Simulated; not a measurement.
Reaction (formal exchange of groups at a B–C bond): `BCC(O)[SiH3]` + `FCBr` → `BC(F)Br` + `CC(O)[SiH3]`

Isolated molecules relaxed with PBE0-D4/def2-TZVP; ΔE leaves out vibrations. CCSD(T)/CBS is the MP2 limit (def2-TZVPP, def2-QZVPP) plus CCSD(T) − MP2 in def2-TZVPP, frozen cores. DFT in def2-TZVPP. B3LYP here is the variant with VWN-RPA as its local correlation; programs differ in this. For Br outer-core shells are correlated without core-valence functions, which leaves a few kJ/mol of doubt a bond. Scalar relativity is left out up to krypton. Each species was taken in one conformer, which may not be the lowest. Close contacts that the SMILES don't draw, and that count in the energies: Br···B 2.28 Å in `BC(F)Br`.

```csv
level,ΔE (kJ/mol)
PBE-D4,-37.6
B3LYP-D4,-24.8
ωB97M-V,-25.2
CCSD/def2-TZVPP,-19.1
CCSD(T)/def2-TZVPP,-24.7
MP2/def2-QZVPP,-26.3
MP2/CBS(def2),-26.4
CCSD/CBS(def2),-19.1
```

**Question.** What does CCSD(T)/CBS give? (Best estimate.)

**Answer.** The program gave: -24.8 kJ/mol. The listed levels differ from it by -12.8, 0.0, -0.4, 5.7, 0.1, -1.5, -1.6, 5.7 kJ/mol.

Largest T1 diagnostic among the species: 0.011.

In def2-TZVPP, CCSD(T) changes the Hartree–Fock value by −24.1 kJ/mol (the triples alone add −5.6 kJ/mol) and MP2 changes it by −25.8 kJ/mol. From PBE to PBE0 (25 % exact exchange), in def2-TZVPP and without D4, ΔE moves by +6.9 kJ/mol.

CCSD(T)/CBS has its own doubt, a few kJ/mol and more with outer-core shells, so smaller differences from it don't rank the levels.

Wall times of runs on species here (5 to 14 atoms): PBE-D4/def2-TZVPP single point (4 runs), 0.8 to 3.7 s each; B97M-V/def2-TZVPP single point (3 runs), 2.6 to 11 s each; MP2/def2-QZVPP single point (4 runs), 5.5 to 54 s each; PBE0-D4/def2-TZVP vibrational analysis (3 runs), 14 s to 2.2 min each. They ran on 2 to 4 threads of Arm Neoverse V1 or Intel Xeon Platinum 8259CL (where recorded). Some hosts were shared, and the program was a development build.
